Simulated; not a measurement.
Computed with an electronic-structure code on PBE0-D4/def2-TZVP structures; ΔE is electronic, products minus reactants. CCSD(T)/CBS adds triple-zeta CCSD(T) − MP2 to the extrapolated MP2 energy (def2 sets, frozen cores). This one scheme is used for every species. Double bonds are as drawn, so ΔE can hold a change between cis and trans. Functionals use def2-TZVPP. B3LYP here is the variant with VWN-RPA as its local correlation; programs differ in this. For Ge outer-core shells are correlated without core-valence functions, which leaves a few kJ/mol of doubt a bond. Scalar relativity is left out up to krypton. Each species was taken in one conformer, which may not be the lowest.

Reaction (formal exchange of groups at a C–Ge bond): `F/C=[CH]\[GeH2][F]` + `C#C` → `C#C/C=C/F` + `[F][GeH3]`

```
             level  ΔE (kcal/mol)  difference from CCSD(T)/CBS
            PBE-D4           -1.5                         -4.8
         r2SCAN-D4           -0.4                         -3.7
           PBE0-D4           -0.5                         -3.8
          B3LYP-D4            0.0                         -3.3
           ωB97X-V            2.0                         -1.3
           ωB97M-V            2.5                         -0.8
            B2PLYP            0.9                         -2.4
               PBE           -1.9                         -5.2
            r2SCAN           -0.5                         -3.8
              PBE0           -0.9                         -4.2
             B3LYP           -0.7                         -4.0
     HF/def2-TZVPP            1.7                         -1.6
    MP2/def2-TZVPP            2.8                         -0.5
SCS-MP2/def2-TZVPP            2.8                         -0.5
   CCSD/def2-TZVPP            3.4                          0.1
CCSD(T)/def2-TZVPP            3.2                         -0.1
     HF/def2-QZVPP            1.4                         -1.9
    MP2/def2-QZVPP            2.7                         -0.6
SCS-MP2/def2-QZVPP            2.7                         -0.6
      HF/CBS(def2)            1.3                         -2.0
     MP2/CBS(def2)            2.8                         -0.5
    CCSD/CBS(def2)            3.5                          0.2
       CCSD(T)/CBS            3.3                            0
```

Largest T1 diagnostic among the species: 0.013.

In def2-TZVPP, CCSD(T) changes the Hartree–Fock value by +1.5 kcal/mol (the triples alone add −0.2 kcal/mol) and MP2 changes it by +1.1 kcal/mol. From PBE to PBE0 (25 % exact exchange), in def2-TZVPP and without D4, ΔE moves by +1.0 kcal/mol.

CCSD(T)/CBS has its own doubt, a few kJ/mol and more with outer-core shells, so smaller differences from it don't rank the levels.

Wall-clock times of runs on species here (4 to 9 atoms): PBE-D4/def2-TZVPP single point (4 runs), 0.4 to 2.4 s each on 2 to 4 threads; B3LYP-D4/def2-TZVPP single point (4 runs), 0.45 to 4.5 s each on 2 to 4 threads; B97M-V/def2-TZVPP single point (3 runs), 0.85 to 7 s each on 2 threads; CCSD(T)/def2-QZVPP single point, 10 s on 2 threads; MP2/def2-QZVPP single point (3 runs), 8.5 to 25 s each on 2 to 4 threads; CCSD(T)/def2-TZVPP single point (4 runs), 1.1 s to 3 min each on 2 to 4 threads. They ran on Arm Neoverse V1 or Arm Neoverse V2 (where recorded). Some hosts were shared, so the times are rough. The program was a development build.
